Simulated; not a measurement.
Reactions of `CB[SiH2]C`.

Gas-phase electronic energies from the program, PBE0-D4/def2-TZVP geometries. CCSD(T)/CBS is the MP2 limit (def2-TZVPP, def2-QZVPP) plus CCSD(T) − MP2 in def2-TZVPP, frozen cores. This one scheme is used for every species. Functionals use def2-TZVPP. def2 core potentials past Kr. For Br, Sn outer-core shells are correlated without core-valence functions, which leaves a few kJ/mol of doubt a bond. Scalar relativity is left out up to krypton. One conformer a species, not always the lowest.

```csv
reaction,PBE-D4 (kcal/mol),r2SCAN-D4 (kcal/mol)
`CB[SiH2]C` + `CN[SiH3]` → `C[SiH2]N(C)[SiH3]` + `BC`,-14.9,-17.7
`CB[SiH2]C` + `F[SiH2]O[SiH](F)F` → `C[SiH2][SiH](F)F` + `CBO[SiH2]F`,-7.0,-3.7
`CB[SiH2]C` + H₂ → `C[SiH3]` + `BC`,-6.6,-8.5
`CB[SiH2]C` + `CSC` → `CBCSC` + `C[SiH3]`,-6.5,-7.8
`CB[SiH2]C` + `FC(F)(Br)Br` → `CB[SiH](C)F` + `FC(Br)Br`,-42.5,-44.5
`CB[SiH2]C` + `N#COCN` → `C[SiH2]BN` + `CCOC#N`,-34.1,-34.4
`CB[SiH2]C` + `F[Si](F)(F)Br` → `CB[Si](F)(F)F` + `C[SiH2]Br`,-4.9,-4.3
`CB[SiH2]C` + HCl → `C[SiH2]BCl` + CH₄,-24.2,-24.7
`CB[SiH2]C` + H₂ → `B[SiH2]C` + CH₄,-2.0,-2.8
`CB[SiH2]C` + `[CH3][SnH]([OH])[OH]` → `C[O][SnH]([CH3])[OH]` + `CB[SiH3]`,23.4,24.1
```

Question: Give the CCSD(T)/CBS values in the same order. (Best estimate.)

Answer: The calculation gave: -19.4, -2.5, -9.6, -8.0, -48.4, -36.4, -5.1, -24.1, -4.0, 24.2 kcal/mol.

Largest T1 diagnostic: 0.014, for `N#COCN`.

Wall times of runs on species here: PBE0-D4/def2-TZVP vibrational analysis (23 runs), 0.15 s to 4.3 min each. They ran on 2 to 4 threads of various AMD EPYC, Arm Neoverse and Intel Xeon processors (where recorded), plus one NVIDIA H100 GPU for one of the runs. Some shared hosts and GPUs; development build.
